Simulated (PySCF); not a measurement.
Two species compared at the same levels of theory.

First species: Ge(tBu)Cl3, C4H9Cl3Ge.
Geometry (PBE0-D3(BJ)/def2-SVP, Å), atoms numbered from 1 in this order:
```xyz
17
C4H9Cl3Ge angstrom
Ge     0.0816    0.0321   -1.7480
C     -0.0137   -0.0034    0.2142
C     -1.4842    0.1199    0.6061
C      0.8028    1.1787    0.7313
C      0.5773   -1.3341    0.6744
H     -1.5725    0.1044    1.7057
H     -1.9244    1.0620    0.2458
H     -2.0837   -0.7139    0.2093
H      0.3999    2.1393    0.3751
H      1.8568    1.1121    0.4219
H      0.7739    1.1896    1.8340
H      1.6267   -1.4447    0.3604
H      0.0090   -2.1907    0.2813
H      0.5488   -1.3867    1.7760
Cl     2.1198    0.0059   -2.4329
Cl    -0.8416    1.7927   -2.5685
Cl    -0.9050   -1.6638   -2.6259
```

Second species: GeCl3(nBu), C4H9Cl3Ge.
InChI=1S/C4H9Cl3Ge/c1-2-3-4-8(5,6)7/h2-4H2,1H3

Levels: B3LYP/def2-SVPD for HOMO energy, LUMO energy, HOMO–LUMO gap and static isotropic polarisability; TDDFT B3LYP/def2-SVPD for lowest singlet excitation; TDA B3LYP/def2-SVPD for lowest triplet excitation (Tamm–Dancoff). Geometries: PBE0-D3(BJ)/def2-SVP. Each structure is a single optimised conformer of the isolated species, non-relativistic unless stated; the electronic structure was computed with PySCF and density fitting.

Values for the first species:

```
HOMO energy                              : -8.35 eV
LUMO energy                              : -1.62 eV
HOMO–LUMO gap                            : 6.73 eV
Lowest singlet excitation                : 6.02 eV
Lowest triplet excitation (Tamm–Dancoff) : 5.30 eV
Static isotropic polarisability          : 120.9 au
```

Estimate the same properties for the second species, and the change in each.

| property | first | second | second less first |
| --- | --- | --- | --- |
| HOMO energy | -8.35 eV | -8.69 eV | -0.34 eV |
| LUMO energy | -1.62 eV | -1.65 eV | -0.03 eV |
| HOMO–LUMO gap | 6.73 eV | 7.04 eV | +0.31 eV |
| lowest singlet excitation | 6.02 eV | 6.13 eV | +0.11 eV |
| lowest triplet excitation (Tamm–Dancoff) | 5.30 eV | 5.65 eV | +0.35 eV |
| static isotropic polarisability | 120.9 au | 121.6 au | +0.7 au |

On the first: The principal polarisabilities are 117.8, 117.8 and 127.0 au; their mean is the isotropic value. The vertical singlet–triplet gap S1 − T1 is 0.72 eV (TDDFT singlet less Tamm–Dancoff triplet; S1: HOMO→LUMO, weight 0.97; T1: HOMO→LUMO, weight 0.97). The calculation is non-relativistic and has no spin–orbit coupling, an omission that weighs most on germanium.

On the second: The principal polarisabilities are 112.4, 115.9 and 136.4 au; their mean is the isotropic value. The polarisability is 18.02 Å³ as a volume (1 au = 0.148185 Å³), or 1.05 au for each of the 116 electrons. The calculation is non-relativistic and has no spin–orbit coupling, an omission that weighs most on germanium.

Of two timed runs behind this (TDDFT B3LYP/def2-SVPD; inputs of 17 atoms), the shorter needed 50 s of wall time and the longer 76 s, on 2 threads of AMD EPYC 7R43 or Intel Xeon 6975P-C. The hosts were shared with other jobs, which can slow a run.
